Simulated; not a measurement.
Isoelectronic series with 24 electrons, each ion in its NIST ground configuration. Calculated with a radial shooting solver on a logarithmic mesh with Libxc functionals: Dirac Kohn-Sham, PBE, spin-unpolarised, spherical densities, finite nucleus; open shells fill j = l - 1/2 first; Fermi nuclear charge, rms radius of each element as measured or else 0.836 A^(1/3) + 0.57 fm. Total energies (hartree) and orbital eigenvalues (Ry) (* marks an orbital that is empty in some or all of the ions):

| ion | configuration | E (hartree) | 4s1/2* | 3d5/2 | 3d3/2 | 3p3/2 |
|---|---|---|---|---|---|---|
| Au55+ | [Ar] 3d6 | -16324.7167 | -244.1019 | -395.3409 | -402.7188 | -428.8773 |
| Po60+ | [Ar] 3d6 | -18813.7376 | -289.8068 | -464.9469 | -474.7945 | -503.2435 |
| Ac65+ | [Ar] 3d6 | -21537.0918 | -340.3722 | -540.1801 | -553.0832 | -583.8766 |
| Pu70+ | [Ar] 3d6 | -24515.6427 | -396.1877 | -621.0574 | -637.6932 | -670.8889 |
| Es75+ | [Ar] 3d6 | -27778.5062 | -457.7723 | -707.5932 | -728.7390 | -764.3985 |
| Rf80+ | [Ar] 3d6 | -31357.6252 | -525.7084 | -799.8061 | -826.3485 | -864.5365 |
| Mt85+ | [Ar] 3d6 | -35298.7601 | -600.7866 | -897.7106 | -930.6542 | -971.4375 |

Run times: 7 timed runs behind this needed 0.08 to 0.09 s of wall time each (median 0.09 s), on one thread (processor not recorded).
